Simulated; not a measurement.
Reactions of `C=[C](Cl)[GeH3]`.

Program: an electronic-structure code. Geometries: PBE0-D4/def2-TZVP. ΔE: electronic, gas phase. CCSD(T)/CBS is the MP2 limit (def2-TZVPP, def2-QZVPP) plus CCSD(T) − MP2 in def2-TZVPP, frozen cores. This one scheme is used for every species. Functionals use def2-TZVPP. Elements past krypton have def2 core potentials. For Ge, Te outer-core shells are correlated without core-valence functions, which leaves a few kJ/mol of doubt a bond. Scalar relativity is left out up to krypton. Each species was taken in one conformer, which may not be the lowest.

```tsv
reaction	ωB97M-V (kcal/mol)	CCSD(T)/CBS(def2) (kcal/mol)
`C=[C](Cl)[GeH3]` + H₂Te → `C=C(Cl)[TeH]` + GeH₄	7.0	6.2
`C=[C](Cl)[GeH3]` + `[SiH3]N[SiH3]` → `[SiH3][N]([SiH3])[GeH3]` + `C=CCl`	-5.5	-5.7
`C=[C](Cl)[GeH3]` + `F[SiH](F)S` → `F[SiH](F)[S][GeH3]` + `C=CCl`	-15.7	-14.9
`C=[C](Cl)[GeH3]` → `C=CCl` + `[GeH2]`	35.6	38.5
`C=[C](Cl)[GeH3]` + `NBS` → `NB[S][GeH3]` + `C=CCl`	-13.4	-12.8
`C=[C](Cl)[GeH3]` + `[NH2][GeH2][F]` → `[F][GeH2][NH][GeH3]` + `C=CCl`	-4.1	-4.1
`C=[C](Cl)[GeH3]` + `CO[SiH2]F` → `CO[SiH](F)[GeH3]` + `C=CCl`	-4.4	-3.7
`C=[C](Cl)[GeH3]` + `BO` → `BO[C](=C)[GeH3]` + HCl	3.7	4.0
`C=[C](Cl)[GeH3]` + `CC` → `C=C(Cl)CC` + GeH₄	1.6	2.5
`C=[C](Cl)[GeH3]` + `SS` → `S[S][GeH3]` + `C=CCl`	-13.6	-13.0
```

Largest T1 diagnostic: 0.014, for `BO`.

Wall times of runs on species here (2 to 13 atoms): PBE0-D4/def2-TZVPP single point (23 runs), 0.2 to 11 s each on 2 to 4 threads; PBE0-D4/def2-TZVP vibrational analysis (21 runs), 1.5 s to 4.3 min each on 2 to 4 threads, plus one NVIDIA H100 GPU for one of the runs. They ran on various AMD EPYC, Arm Neoverse and Intel Xeon processors (where recorded). Some hosts and some GPUs were shared with other jobs. The program was a development build.
